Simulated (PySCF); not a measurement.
Isomers of C4H13PSi2, mass 148.029 u with the commonest isotopes. Computed with PySCF 2.14.0, PBE0-D3(BJ)/def2-SVP geometry optimisation, gas phase. One conformer each, none proved a minimum here; rigid rotors.

Question: Order these by out-of-plane moment Σ m c² = (Ia + Ib − Ic)/2, smallest first.
A. `[CH3:1][Si@@H:2]1[CH2:3][CH2:4][CH2:5][Si@H:6]1[PH2:7]` with C5–Si6–P7–H -177° and -83°, C1–Si2–C3–C4 -91°, Si2–C3–C4–C5 -53°, C3–C4–C5–Si6 53°, C4–C5–Si6–P7 -145°
B. `[SiH3:1][PH:2][SiH2:3][CH:4]1[CH2:5][CH2:6][CH2:7]1` with Si1–P2–Si3–C4 -75°, P2–Si3–C4–C5 72°, Si3–C4–C5–C6 140°, C4–C5–C6–C7 -18°, C5–C6–C7–C4 18°, Si3–C4–C7–C6 -141°
C. `[PH2:1][SiH2:2][SiH2:3][CH:4]1[CH2:5][CH2:6][CH2:7]1` with H–P1–Si2–Si3 -46° and 48°, P1–Si2–Si3–C4 177°, Si2–Si3–C4–C5 -168°, Si3–C4–C5–C6 99°, C4–C5–C6–C7 17°, C5–C6–C7–C4 -17°, Si3–C4–C7–C6 -100°

Answer: B (34.83 u·Å²), C (44.42 u·Å²), A (56.24 u·Å²).

Question: Order these by dipole moment, smallest first.
A. `[SiH3:1][PH:2][SiH2:3][CH:4]1[CH2:5][CH2:6][CH2:7]1` with Si1–P2–Si3–C4 -75°, P2–Si3–C4–C5 72°, Si3–C4–C5–C6 140°, C4–C5–C6–C7 -18°, C5–C6–C7–C4 18°, Si3–C4–C7–C6 -141°
B. `[PH2:1][SiH2:2][SiH2:3][CH:4]1[CH2:5][CH2:6][CH2:7]1` with H–P1–Si2–Si3 -46° and 48°, P1–Si2–Si3–C4 177°, Si2–Si3–C4–C5 -168°, Si3–C4–C5–C6 99°, C4–C5–C6–C7 17°, C5–C6–C7–C4 -17°, Si3–C4–C7–C6 -100°
C. `[CH3:1][Si@@H:2]1[CH2:3][CH2:4][CH2:5][Si@H:6]1[PH2:7]` with C5–Si6–P7–H -177° and -83°, C1–Si2–C3–C4 -91°, Si2–C3–C4–C5 -53°, C3–C4–C5–Si6 53°, C4–C5–Si6–P7 -145°

Answer: A (1.25 D), C (1.47 D), B (1.85 D).

Question: Order these by rotational constant C, largest first.
A. `[PH2:1][SiH2:2][SiH2:3][CH:4]1[CH2:5][CH2:6][CH2:7]1` with H–P1–Si2–Si3 -46° and 48°, P1–Si2–Si3–C4 177°, Si2–Si3–C4–C5 -168°, Si3–C4–C5–C6 99°, C4–C5–C6–C7 17°, C5–C6–C7–C4 -17°, Si3–C4–C7–C6 -100°
B. `[SiH3:1][PH:2][SiH2:3][CH:4]1[CH2:5][CH2:6][CH2:7]1` with Si1–P2–Si3–C4 -75°, P2–Si3–C4–C5 72°, Si3–C4–C5–C6 140°, C4–C5–C6–C7 -18°, C5–C6–C7–C4 18°, Si3–C4–C7–C6 -141°
C. `[CH3:1][Si@@H:2]1[CH2:3][CH2:4][CH2:5][Si@H:6]1[PH2:7]` with C5–Si6–P7–H -177° and -83°, C1–Si2–C3–C4 -91°, Si2–C3–C4–C5 -53°, C3–C4–C5–Si6 53°, C4–C5–Si6–P7 -145°

Answer: C (757.6 MHz), B (652.0 MHz), A (511.6 MHz).

```
              SMILES  point group  Ia (u·Å²)  Ib (u·Å²)  Ic (u·Å²)      κ  μa (D)  μb (D)  μc (D)
 [SiH3]P[SiH2]C1CCC1           C1     212.74     632.08     775.15  -0.83    1.11    0.38    0.43
C[Si@@H]1CCC[Si@H]1P           C1     258.42     521.12     667.07  -0.65    1.17    0.28    0.85
 P[SiH2][SiH2]C1CCC1           C1     123.40     953.19     987.75  -0.99    1.83    0.23    0.14
```

Time and hardware: 3 timed runs behind this (PBE0-D3(BJ)/def2-SVP geometry optimisation; inputs of 20 atoms) took 2.1 to 9.7 min of wall time each, on one thread of Intel Xeon Platinum 8259CL or Intel Xeon at 2.5 GHz (where recorded). Some hosts were shared with other jobs, which can slow a run.
